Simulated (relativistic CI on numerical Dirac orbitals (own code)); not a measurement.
## Line list: Electric-dipole lines, Ac82+

Method of calculation: Dirac-Coulomb-Breit CI, orbitals from a KLI potential per configuration, model QED (radiative potential, 1s self-energy scaled to tabulated hydrogen-like ionisation energies), unscaled Slater integrals (own radial code, finite nucleus).

Configurations in the expansion (outside the closed core 1s2): 2s2 2p3, 2s 2p4, 2p5, 2s2 2p2 3s, 2p4 3s, 2s2 2p2 3p, 2p4 3p, 2s2 2p2 3d, 2p4 3d, 2s 2p3 3s, 2s 2p3 3p, 2s 2p3 3d, 2s2 2p2 4s, 2s2 2p2 4p, 2s2 2p2 4d, 2s2 2p2 4f, 2s2 2p 3s2, 2s2 2p 3s 3p, 2s2 2p 3s 3d, 2s2 2p2 5s, 2s2 2p 3p2, 2s2 2p2 5p, 2s 2p3 4s, 2s2 2p2 5d, 2s2 2p2 5f, 2s2 2p2 5g, 2s2 2p 3p 3d, 2s 2p3 4p, 2s 2p3 4d, 2s 2p3 4f, 2s 2p2 3s2, 2s2 2p 3d2, 2s 2p2 3s 3p, 2s 2p2 3s 3d, 2s 2p2 3p2, 2s 2p2 3p 3d. Levels of other configurations are missing.

```tsv
λ vac (nm)	Lower	Upper	A (s⁻¹)	gf	Branching (%)
0.06585	2s2 2p3 2D°_5/2 [3]	2s2 2p2 4d 2F_7/2 [259]	1.73e+15	9.00e-01	83.9
0.07118	2s2 2p3 4S°_3/2 [2]	2s2 2p2 3d 2D_3/2 [130]	2.57e+15	7.82e-01	76.1
0.07122	2s2 2p3 2P°_1/2 [4]	2s2 2p2 3d 2D_3/2 [133]	3.17e+15	9.63e-01	94.6
0.07126	2s2 2p3 2D°_5/2 [3]	2s2 2p2 3d 4D_5/2 [131]	1.75e+15	7.99e-01	49.5
0.07127	2s2 2p3 2D°_5/2 [3]	2s2 2p2 3d 2F_7/2 [129]	3.24e+15	1.98e+00	99.8
0.07141	2s2 2p3 2P°_3/2 [1]	2s2 2p2 3d 2P_1/2 [50]	4.23e+15	6.47e-01	91.0
0.07146	2s2 2p3 2P°_3/2 [1]	2s2 2p2 3d 2D_3/2 [49]	3.72e+15	1.14e+00	84.1
0.07149	2s2 2p3 2P°_3/2 [1]	2s2 2p2 3d 2D_5/2 [48]	4.19e+15	1.92e+00	95.9
0.07152	2s 2p4 4P_5/2 [5]	2s 2p3 3d 4P°_3/2 [171]	3.97e+15	1.22e+00	86.1
0.07155	2s 2p4 4P_5/2 [5]	2s 2p3 3d 4D°_5/2 [168]	3.66e+15	1.69e+00	95.6
0.07157	2s 2p4 4P_5/2 [5]	2s 2p3 3d 4F°_7/2 [166]	2.94e+15	1.81e+00	93.3
0.07160	2s 2p4 2P_3/2 [7]	2s 2p3 3d 2F°_5/2 [181]	3.96e+15	1.82e+00	95.1
0.08686	2s2 2p3 2P°_3/2 [8]	2s2 2p2 3d 2D_5/2 [154]	2.33e+15	1.58e+00	99.3
0.08702	2s 2p4 2D_5/2 [10]	2s 2p3 3d 2F°_7/2 [201]	3.22e+15	2.93e+00	97.7
0.08714	2s2 2p3 4S°_3/2 [2]	2s2 2p2 3d 2D_5/2 [55]	3.12e+15	2.13e+00	68.2
0.08715	2s2 2p3 2P°_3/2 [8]	2s2 2p2 3d 2P_3/2 [152]	3.89e+15	1.77e+00	95.6
0.08717	2s2 2p3 2P°_3/2 [8]	2s2 2p2 3d 2D_5/2 [151]	3.86e+15	2.64e+00	99.3
0.08722	2s2 2p3 2D°_5/2 [3]	2s2 2p2 3d 2F_7/2 [56]	4.90e+15	4.47e+00	100.0
0.08724	2s2 2p3 4S°_3/2 [2]	2s2 2p2 3d 2F_5/2 [54]	1.86e+15	1.27e+00	63.3
0.08726	2s2 2p3 4S°_3/2 [2]	2s2 2p2 3d 2P_3/2 [53]	2.09e+15	9.54e-01	89.2
0.08727	2s2 2p3 2D°_5/2 [3]	2s2 2p2 3d 2D_5/2 [55]	1.43e+15	9.81e-01	31.3
0.08743	2s 2p4 2P_1/2 [11]	2s 2p3 3d 2P°_3/2 [206]	4.49e+15	2.06e+00	75.3
0.08745	2s 2p4 2D_3/2 [12]	2s 2p3 3d 2D°_5/2 [207]	5.37e+15	3.69e+00	94.3
0.08746	2s2 2p3 2P°_3/2 [1]	2s2 2p2 3d 2D_5/2 [20]	3.19e+15	2.20e+00	100.0
0.08750	2s 2p4 4P_5/2 [5]	2s 2p3 3d 4D°_7/2 [75]	4.34e+15	3.99e+00	99.5
0.08754	2s 2p4 4P_5/2 [5]	2s 2p3 3d 4D°_5/2 [74]	2.42e+15	1.67e+00	85.4
0.08758	2s 2p4 2D_5/2 [10]	2s 2p3 3d 2D°_5/2 [195]	3.97e+15	2.74e+00	92.3
0.08759	2s 2p4 4P_3/2 [9]	2s 2p3 3d 4D°_3/2 [191]	3.41e+15	1.57e+00	85.3
0.08760	2s2 2p3 2P°_1/2 [4]	2s2 2p2 3d 2D_3/2 [57]	2.98e+15	1.37e+00	89.1
0.08764	2s 2p4 4P_3/2 [9]	2s 2p3 3d 4D°_5/2 [190]	3.45e+15	2.38e+00	95.9
0.08767	2s 2p4 2P_3/2 [7]	2s 2p3 3d 2D°_5/2 [79]	4.56e+15	3.15e+00	97.3
0.08768	2s 2p4 2D_5/2 [10]	2s 2p3 3d 2F°_7/2 [193]	2.68e+15	2.47e+00	97.8
0.08787	2p5 2P°_3/2 [13]	2p4 3d 2P_3/2 [232]	4.60e+15	2.13e+00	96.5
0.08788	2p5 2P°_3/2 [13]	2p4 3d 2D_5/2 [231]	3.93e+15	2.73e+00	96.0
0.25332	2s2 2p2 3d 2G_7/2 [47]	2s2 2p2 4f 2H°_9/2 [266]	6.43e+14	6.19e+00	91.8
0.25366	2s2 2p2 3d 2D_3/2 [19]	2s2 2p2 4f 2F°_5/2 [86]	6.64e+14	3.84e+00	92.5
0.25409	2s 2p3 3d 2F°_7/2 [66]	2s 2p3 4f 2G_9/2 [299]	6.35e+14	6.15e+00	91.0
0.26310	2s2 2p2 3d 4D_7/2 [51]	2s2 2p2 4f 4G°_9/2 [271]	5.72e+14	5.94e+00	84.6
0.26328	2s2 2p2 3d 2G_9/2 [52]	2s2 2p2 4f 2H°_11/2 [274]	6.65e+14	8.30e+00	99.6
0.26330	2s 2p3 3d 4F°_9/2 [73]	2s 2p3 4f 4G_11/2 [303]	6.63e+14	8.27e+00	99.6
0.26415	2s 2p3 3d 2F°_7/2 [78]	2s 2p3 4f 2G_9/2 [314]	6.56e+14	6.86e+00	85.9
0.26468	2s2 2p2 3d 2D_5/2 [20]	2s2 2p2 4f 2F°_7/2 [87]	6.75e+14	5.67e+00	96.9
0.31260	2s2 2p3 2P°_3/2 [1]	2s 2p4 2P_3/2 [7]	1.31e+14	7.65e-01	99.9
0.57320	2s2 2p2 4f 2F°_5/2 [86]	2s2 2p2 5g 2G_7/2 [143]	1.98e+14	7.80e+00	94.5
0.58199	2s2 2p2 4f 2F°_7/2 [87]	2s2 2p2 5g 2G_9/2 [145]	2.01e+14	1.02e+01	97.9
```

Terms are leading LS components. Brackets give the number of a level in order of energy, since labels repeat. The list gives strong lines, with weight on those to low levels, without lines whose two gauges differ by over a factor of 2.5, among the lowest 400 of 1461 levels, so that lines to higher ones, which can be the strongest, are missing. Levels whose partners in the same complex of configurations lie outside the list can be far off, and so can their lines. Rates are taken at the computed energies, electric ones in the length gauge.

At this charge energies of transitions that change n are usually good to better than 1 %, and those within a shell (Δn = 0) to a few per cent.

LS names give the leading component of a level, which can be under half, so a name can repeat, a term be missing and a line seem to break the LS rules.

The run behind this took 4.1 s on one thread (processor not recorded).
